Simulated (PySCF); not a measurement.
Isomers of C5H14OP2.

All values: PBE0/pcSseg-1 (PySCF) at GFN2-xTB geometries, gas phase, one conformer each.

(1) Rank by HOMO energy, lowest first.
A. `[CH3:1][CH2:2][P@@:3]([CH3:4])(=[O:5])[CH2:6][CH2:7][PH2:8]` with C1–C2–P3–C4 -68°, C2–P3–C6–C7 -77°, P3–C6–C7–P8 -173°, C6–C7–P8–H 167° and 75°
B. `[CH3:1][CH2:2][P@@:3]([CH3:4])(=[O:5])[P:6]([CH3:7])[CH3:8]` with C1–C2–P3–C4 66°, C2–P3–P6–C7 -71°
C. `[CH3:1][CH2:2][P:3](=[O:4])([CH2:5][CH3:6])[CH2:7][PH2:8]` with C1–C2–P3–O4 -56°, C2–P3–C5–C6 178°, C2–P3–C7–P8 -61°, P3–C7–P8–H -179° and -86°
D. `[CH3:1][CH2:2][P:3]([CH3:4])[CH2:5][P@@H:6]([CH3:7])=[O:8]` with C1–C2–P3–C4 -176°, C2–P3–C5–P6 -34°, P3–C5–P6–C7 179°
E. `[CH3:1][C:2]([CH3:3])([CH3:4])[P@:5]([CH3:6])(=[O:7])[PH2:8]` with C2–P5–P8–H -170° and 98°

(2) Rank by dipole moment, lowest first.
A. `[CH3:1][CH2:2][P:3](=[O:4])([CH2:5][CH3:6])[CH2:7][PH2:8]` with C1–C2–P3–O4 -56°, C2–P3–C5–C6 178°, C2–P3–C7–P8 -61°, P3–C7–P8–H -179° and -86°
B. `[CH3:1][CH2:2][P:3]([CH3:4])[CH2:5][P@@H:6]([CH3:7])=[O:8]` with C1–C2–P3–C4 -176°, C2–P3–C5–P6 -34°, P3–C5–P6–C7 179°
C. `[CH3:1][P:2]([CH3:3])[CH2:4][CH2:5][P@H:6]([CH3:7])=[O:8]` with C1–P2–C4–C5 -71°, P2–C4–C5–P6 -43°, C4–C5–P6–C7 -45°
D. `[CH3:1][CH2:2][P@@:3]([CH3:4])(=[O:5])[P:6]([CH3:7])[CH3:8]` with C1–C2–P3–C4 66°, C2–P3–P6–C7 -71°
E. `[CH3:1][CH2:2][P:3]([CH2:4][PH2:5])[CH2:6][O:7][CH3:8]` with C1–C2–P3–C4 175°, C2–P3–C4–P5 -153°, P3–C4–P5–H -51° and -143°, C2–P3–C6–O7 164°, P3–C6–O7–C8 178°

Results:

(1) C (-7.50 eV), A (-7.29 eV), E (-7.03 eV), B (-6.66 eV), D (-6.49 eV).

(2) E (2.35 D), D (2.62 D), B (2.88 D), A (3.04 D), C (5.02 D).

All values together:

```
              SMILES  μ (D)  HOMO (eV)  LUMO (eV)  lowest IAO charge (e)  highest IAO charge (e)  lowest Hirshfeld charge (e)  highest Hirshfeld charge (e)
     CCC[P@H](=O)CCP   3.00      -7.24       0.55             -0.933 (O)              +1.394 (P)                   -0.392 (O)                    +0.406 (P)
          CCP(CP)COC   2.35      -6.47       0.74             -0.619 (C)              +0.500 (P)                   -0.162 (C)                    +0.146 (P)
 CC[P@@](C)(=O)P(C)C   2.62      -6.66       0.59             -0.927 (O)              +1.322 (P)                   -0.398 (O)                    +0.386 (P)
CC(C)(C)[P@](C)(=O)P   3.01      -7.03       0.27             -0.924 (O)              +1.327 (P)                   -0.399 (O)                    +0.387 (P)
   CP(C)CC[P@H](C)=O   5.02      -6.77       0.68             -0.941 (O)              +1.422 (P)                   -0.424 (O)                    +0.402 (P)
       CCP(=O)(CC)CP   3.04      -7.50       0.34             -0.932 (O)              +1.517 (P)                   -0.404 (O)                    +0.429 (P)
   CC[P@@](C)(=O)CCP   2.94      -7.29       0.50             -0.937 (O)              +1.522 (P)                   -0.404 (O)                    +0.441 (P)
  CCP(C)C[P@@H](C)=O   2.88      -6.49       0.76             -0.928 (O)              +1.417 (P)                   -0.388 (O)                    +0.416 (P)
```

Conformers: `[CH3:1][CH2:2][CH2:3][P@H:4](=[O:5])[CH2:6][CH2:7][PH2:8]` with C1–C2–C3–P4 -62°, C2–C3–P4–O5 -44°, C3–P4–C6–C7 175°, P4–C6–C7–P8 57°, C6–C7–P8–H -87° and 180°; `[CH3:1][CH2:2][P:3]([CH2:4][PH2:5])[CH2:6][O:7][CH3:8]` with C1–C2–P3–C4 175°, C2–P3–C4–P5 -153°, P3–C4–P5–H -51° and -143°, C2–P3–C6–O7 164°, P3–C6–O7–C8 178°; `[CH3:1][CH2:2][P@@:3]([CH3:4])(=[O:5])[P:6]([CH3:7])[CH3:8]` with C1–C2–P3–C4 66°, C2–P3–P6–C7 -71°; `[CH3:1][C:2]([CH3:3])([CH3:4])[P@:5]([CH3:6])(=[O:7])[PH2:8]` with C2–P5–P8–H -170° and 98°; `[CH3:1][P:2]([CH3:3])[CH2:4][CH2:5][P@H:6]([CH3:7])=[O:8]` with C1–P2–C4–C5 -71°, P2–C4–C5–P6 -43°, C4–C5–P6–C7 -45°; `[CH3:1][CH2:2][P:3](=[O:4])([CH2:5][CH3:6])[CH2:7][PH2:8]` with C1–C2–P3–O4 -56°, C2–P3–C5–C6 178°, C2–P3–C7–P8 -61°, P3–C7–P8–H -179° and -86°; `[CH3:1][CH2:2][P@@:3]([CH3:4])(=[O:5])[CH2:6][CH2:7][PH2:8]` with C1–C2–P3–C4 -68°, C2–P3–C6–C7 -77°, P3–C6–C7–P8 -173°, C6–C7–P8–H 167° and 75°; `[CH3:1][CH2:2][P:3]([CH3:4])[CH2:5][P@@H:6]([CH3:7])=[O:8]` with C1–C2–P3–C4 -176°, C2–P3–C5–P6 -34°, P3–C5–P6–C7 179°.

Time and hardware: 8 timed runs behind this (PBE0/pcSseg-1 NMR shielding; inputs of 22 atoms) needed 27 s to 2.9 min of wall time each (median 55 s), on one thread of AMD EPYC 9R45 or Arm Neoverse V1 (where recorded). Some hosts were shared, so the times are rough.
